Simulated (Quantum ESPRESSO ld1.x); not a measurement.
The run below uses ld1.x (Quantum ESPRESSO 7.5).

```
 &input
    atom='Lr',
    iswitch=1,
    rel=2,
    dft='PW91',
    config='[Xe] 4f14 5d9',
    rel_dist='energy',
    lsmall=.true.,
    prefix='ld1',
    max_out_wfc=37,
    file_charge='ld1.rho',
 /
```

Command: `OMP_NUM_THREADS=1 ld1.x < ld1.in > ld1.out`

It prints (banner and zero overlaps left out):

```
     Program LD1 v.7.5 starts

     --------------------------- All-electron run ----------------------------

     dirac relativistic calculation

     atomic number is103.00
     dft =PW91   lsd =0 sic =0 latt =0  beta=0.20 tr2=1.0E-14
     Exchange-correlation= PW91
                           (   1   4   2   2   0   0   0)
     mesh =2155 r(mesh) =  99.21319 a.u. xmin = -8.00 dx = 0.00800
     1 Ry =  13.60569312 eV, c = 137.03599908

     n l j   nl                  e(Ry)          e(Ha)          e(eV)
     Spin orbit split results
     1 0 0.5 1S 1( 2.00)    -11358.8440     -5679.4220   -154544.9459
     2 0 0.5 2S 1( 2.00)     -2259.5575     -1129.7788    -30742.8465
     2 1 0.5 2P 1( 2.00)     -2186.1682     -1093.0841    -29744.3338
     2 1 1.5 2P 1( 4.00)     -1682.9042      -841.4521    -22897.0782
     3 0 0.5 3S 1( 2.00)      -627.2675      -313.6337     -8534.4086
     3 1 0.5 3P 1( 2.00)      -594.3359      -297.1679     -8086.3514
     3 1 1.5 3P 1( 4.00)      -474.8544      -237.4272     -6460.7237
     4 0 0.5 4S 1( 2.00)      -205.6226      -102.8113     -2797.6378
     4 1 0.5 4P 1( 2.00)      -190.3986       -95.1993     -2590.5056
     4 1 1.5 4P 1( 4.00)      -157.2476       -78.6238     -2139.4626
     3 2 1.5 3D 1( 4.00)      -425.9568      -212.9784     -5795.4376
     3 2 2.5 3D 1( 6.00)      -403.6347      -201.8174     -5491.7303
     5 0 0.5 5S 1( 2.00)       -83.6836       -41.8418     -1138.5740
     5 1 0.5 5P 1( 2.00)       -77.1448       -38.5724     -1049.6082
     5 1 1.5 5P 1( 4.00)       -67.4306       -33.7153      -917.4398
     4 2 1.5 4D 1( 4.00)      -134.1148       -67.0574     -1824.7253
     4 2 2.5 4D 1( 6.00)      -128.3265       -64.1633     -1745.9710
     4 3 2.5 4F 1( 6.00)       -97.9794       -48.9897     -1333.0781
     4 3 3.5 4F 1( 8.00)       -96.3245       -48.1622     -1310.5611
     5 2 1.5 5D 1( 4.00)       -57.7338       -28.8669      -785.5083
     5 2 2.5 5D 1( 5.00)       -56.1245       -28.0623      -763.6132
     Averaged results
     1 0     1S 1( 2.00)    -11358.8440     -5679.4220   -154544.9459
     2 0     2S 1( 2.00)     -2259.5575     -1129.7788    -30742.8465
     2 1     2P 1( 6.00)     -1850.6589      -925.3294    -25179.4968
     3 0     3S 1( 2.00)      -627.2675      -313.6337     -8534.4086
     3 1     3P 1( 6.00)      -514.6816      -257.3408     -7002.5996
     4 0     4S 1( 2.00)      -205.6226      -102.8113     -2797.6378
     4 1     4P 1( 6.00)      -168.2980       -84.1490     -2289.8103
     3 2     3D 1(10.00)      -412.5636      -206.2818     -5613.2132
     5 0     5S 1( 2.00)       -83.6836       -41.8418     -1138.5740
     5 1     5P 1( 6.00)       -70.6686       -35.3343      -961.4960
     4 2     4D 1(10.00)      -130.6418       -65.3209     -1777.4727
     4 3     4F 1(14.00)       -97.0337       -48.5169     -1320.2112
     5 2     5D 1( 9.00)       -56.7682       -28.3841      -772.3712

     final scf error:  7.2E-15 reached in  34 iterations

     Etot =  -75069.841197 Ry,  -37534.920598 Ha,-1021377.222114 eV

     Ekin =  100001.987945 Ry,   50000.993973 Ha, 1360596.359672 eV
     Encl = -197354.558204 Ry,  -98677.279102 Ha,-2685145.555354 eV
     Eh   =   23421.800707 Ry,   11710.900354 Ha,  318669.832812 eV
     Exc  =   -1139.071645 Ry,    -569.535822 Ha,  -15497.859244 eV
```

Run on one thread of a shared host, so times are rough (Intel(R) Xeon(R) Processor @ 2.60GHz): 0.62 s of CPU time, 2.2 s wall, 34 iterations on 2155 mesh points.
